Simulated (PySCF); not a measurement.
Species: C3H13AlBNO2.
Structure used (PBE0-D3(BJ)/def2-SVP), in Å, numbered top down from 1:
```
atom  x, y, z in Å
C1    -1.3226    1.0307    1.2458
N2    -0.5116    0.4217    0.1997
C3    -1.0910    0.6920   -1.1109
Al4   -0.5949   -1.8661    0.6025
C5     0.8851    0.8524    0.2650
B6     1.7843   -0.1953   -0.4974
O7     1.1246   -1.3772   -0.7092
O8     3.0693   -0.0753   -0.8921
H9    -1.3593    2.1315    1.1407
H10   -0.9060    0.7692    2.2284
H11   -2.3424    0.6250    1.1913
H12   -0.4912    0.2126   -1.8978
H13   -2.1045    0.2692   -1.1502
H14   -1.1418    1.7786   -1.3172
H15   -0.2166   -3.3451    0.0317
H16    0.0815   -1.5628    2.0402
H17   -2.1851   -1.6396    0.3863
H18    1.0157    1.9046   -0.0600
H19    1.2045    0.8083    1.3220
H20    1.6163   -2.1454   -1.0270
H21    3.4620    0.7823   -0.7042
```

Computed with PySCF at PBE0/pcSseg-1, non-relativistic, on one gas-phase PBE0-D3(BJ)/def2-SVP geometry that isn't relaxed in the solvent. The solvent is an IEF-PCM continuum (van der Waals radii × 1.2). Only the electrostatic response of the medium enters.

Gas phase at PBE0/pcSseg-1: HOMO -6.30 eV, LUMO 0.33 eV, dipole 7.41 D.

Problem. What does the continuum do to the energy, the frontier levels and the dipole at PBE0/pcSseg-1 in chloroform and dichloromethane?

Solution. 
| solvent | ε | E(solvent) − E(gas) (kcal/mol) | polarisation term (kcal/mol) | distortion of the solute (kcal/mol) | HOMO (eV) | LUMO (eV) | dipole (D) |
| --- | --- | --- | --- | --- | --- | --- | --- |
| chloroform | 4.711 | -11.59 | -13.03 | 1.44 | -6.79 | 0.61 | 8.83 |
| dichloromethane | 8.93 | -13.82 | -15.90 | 2.08 | -6.88 | 0.59 | 9.13 |

Polarisation term: ½ Σ q·V over the induced surface charges. Distortion: the rise of the solute's own energy as its density leaves the gas-phase optimum. From chloroform to dichloromethane the lowering changes by a factor 1.19, Onsager's factor (ε − 1)/(2ε + 1) by 1.18 and ε itself by 1.9.

Problem. Which radius a makes the point-dipole formula ΔE = −[(ε − 1)/(2ε + 1)]·μ²/a³ give the value in dichloromethane, with the gas-phase dipole?

Solution. μ = 2.915 au and |ΔE| = 0.02203 Eh give a = 2.89 Å; the farthest nucleus lies 3.63 Å from the centroid of the nuclei, so such a sphere wouldn't even hold the nuclei. The formula assumes a rigid point dipole at the centre of a sphere.

Problem. Give the dipole vector in the frame of the coordinates (D, pointing from negative to positive charge), gas and dichloromethane.

Solution. Gas (3.53, 6.14, -2.19), solvent (4.34, 7.57, -2.69). Its length changes by +23 % and its direction by less than 1°.

Problem. Which Mulliken charges (PBE0/pcSseg-1) respond most in chloroform (means over atoms taken as equivalent)?

Solution. 
```
      atoms                    environment  gas (e)  solvent (e)  change
        Al4  aluminium bonded to N and 3 H   +0.710       +0.791  +0.081
H15/H16/H17                  Al–H hydrogen   -0.307       -0.353  -0.046
    H20/H21              hydroxyl hydrogen   +0.275       +0.297  +0.022
      O7/O8             boron-bound oxygen   -0.432       -0.446  -0.014
    H18/H19             methylene hydrogen   +0.143       +0.156  +0.013
         N2  nitrogen bonded to Al and 3 C   -0.716       -0.727  -0.011
    H9 (×6)                methyl hydrogen   +0.133       +0.137  +0.004
      C1/C3                N-methyl carbon   -0.101       -0.104  -0.003
         B6         three-coordinate boron   +0.619       +0.621  +0.002
         C5   sp3 carbon bound to nitrogen   -0.257       -0.255  +0.002
```

Problem. Which Mayer bond orders change most in chloroform?

Solution. 
```
   bond  length (Å)    gas  solvent  change
 N2–Al4       2.324  0.207    0.239  +0.032
Al4–H15       1.630  0.843    0.812  -0.031
Al4–H17       1.621  0.838    0.819  -0.019
  B6–O7       1.370  1.039    1.023  -0.016
  B6–O8       1.350  1.300    1.314  +0.014
 O8–H21       0.962  0.924    0.912  -0.012
Al4–H16       1.618  0.855    0.844  -0.011
  N2–C5       1.463  0.911    0.902  -0.009
```

On Arm Neoverse V1, one thread, no GPU, shared host, this took 49 s and 1.2 GiB of memory at its peak. This is the whole shielding run at PBE0/pcSseg-1 in dichloromethane, SCF included.
